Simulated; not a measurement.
Consider the substitution at a C–B bond: `BB(C)CC` + `CCN` → `CCNCC` + `BBC`.

Program: an electronic-structure code. Geometries: PBE0-D4/def2-TZVP. ΔE: electronic, gas phase. CCSD(T)/CBS is the MP2 limit (def2-TZVPP, def2-QZVPP) plus CCSD(T) − MP2 in def2-TZVPP, frozen cores. DFT in def2-TZVPP. B3LYP here is the variant with VWN-RPA as its local correlation; programs differ in this. One conformer a species, not always the lowest.

```csv
level,ΔE (kJ/mol),difference from CCSD(T)/CBS
r2SCAN-D4,61.0,0.2
B3LYP-D4,57.8,-3.0
ωB97M-V,59.9,-0.9
B2PLYP,58.4,-2.4
r2SCAN,61.0,0.2
B3LYP,57.0,-3.8
HF/def2-TZVPP,52.2,-8.6
MP2/def2-TZVPP,61.9,1.1
CCSD/def2-TZVPP,59.0,-1.8
CCSD(T)/def2-TZVPP,59.5,-1.3
CCSD(T)/CBS,60.8,0
```

Largest T1 diagnostic among the species: 0.011.

In def2-TZVPP, CCSD(T) changes the Hartree–Fock value by +7.3 kJ/mol (the triples alone add +0.5 kJ/mol) and MP2 changes it by +9.6 kJ/mol.

CCSD(T)/CBS has its own doubt, a few kJ/mol and more with outer-core shells, so smaller differences from it don't rank the levels.

Wall-clock times of runs on species here: CCSD(T)/def2-TZVPP single point (4 runs), 19 s to 18 min each. They ran on 2 to 4 threads of Arm Neoverse V1 or Arm Neoverse V2 (where recorded). Some shared hosts; development build.
